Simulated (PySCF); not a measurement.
# AtBr⁺ at PBE0

Level: PBE0. At cc-pVDZ-PP with ECP60, Br cc-pVDZ-PP with ECP10; scalar-relativistic core potentials (PySCF 2.14).

For AtBr⁺, the state is ²Π (doublet), unpaired electrons π ↑ and the bond length is 2.501 Å. The harmonic wavenumber is 272 cm⁻¹. The force constant is 2.50 mdyn/Å and the rotational constant Be is 0.04699 cm⁻¹. The anharmonicity ωexe is 0.578 cm⁻¹. The vibration–rotation constant αe is 0.000125 cm⁻¹ and the bond order (Mayer) is 1.46. The dipole moment (positive dipole points towards Br; it is taken about the centre of mass and depends on that origin) is -0.42 D.

Spin–orbit coupling is left out, which matters for elements this heavy, above all for dissociation energies. The state is the lowest determinant that a PBE0 search found; another state may lie lower at other levels.
